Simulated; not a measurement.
Values are calculated unless marked as measured or tabulated.
Sn3+, configuration [Kr] 4d9 5s2 (not the ground configuration).

Code: a radial shooting solver on a logarithmic mesh with Libxc functionals. Model: Dirac Kohn-Sham, AM05, spin-unpolarised, spherical densities, finite nucleus; open shells fill j = l - 1/2 first; Fermi nuclear charge, rms radius 4.6519 fm.

Energy parts (eV):
part                       energy
total                 -167923.825
kinetic                176780.283
electron-nucleus      -406089.767
Hartree                 65708.824
exchange-correlation    -4323.166

Orbitals (lengths in bohr, moments of r in powers of bohr):
| orbital | occ. | eigenvalue (eV) | <r> |
|---|---|---|---|
| 1s1/2 | 2 | -28998.67 | 0.02908 |
| 2s1/2 | 2 | -4409.131 | 0.1252 |
| 2p1/2 | 2 | -4122.417 | 0.1059 |
| 2p3/2 | 4 | -3892.183 | 0.1112 |
| 3s1/2 | 2 | -880.1603 | 0.3395 |
| 3p1/2 | 2 | -763.6317 | 0.3301 |
| 3p3/2 | 4 | -721.5650 | 0.3414 |
| 3d3/2 | 4 | -515.2040 | 0.3125 |
| 3d5/2 | 6 | -506.5083 | 0.3161 |
| 4s1/2 | 2 | -169.3208 | 0.8147 |
| 4p1/2 | 2 | -130.3120 | 0.8589 |
| 4p3/2 | 4 | -122.5644 | 0.8877 |
| 4d3/2 | 4 | -60.9260 | 1.050 |
| 4d5/2 | 5 | -59.8074 | 1.062 |
| 5s1/2 | 2 | -38.0760 | 2.059 |

The highest occupied level is 5s1/2 at -38.076 eV. Summed over all electrons, <r^2> = 30.45 bohr^2, which gives a Langevin (diamagnetic) susceptibility term of -24.1 x 10^-6 cm^3/mol. The density falls to 0.001 e/bohr^3 at r = 3.48 bohr. The electron density at the nucleus is 1.906e+05 e/bohr^3.

Cost: the calculation behind this took 0.16 s on one thread (processor not recorded).
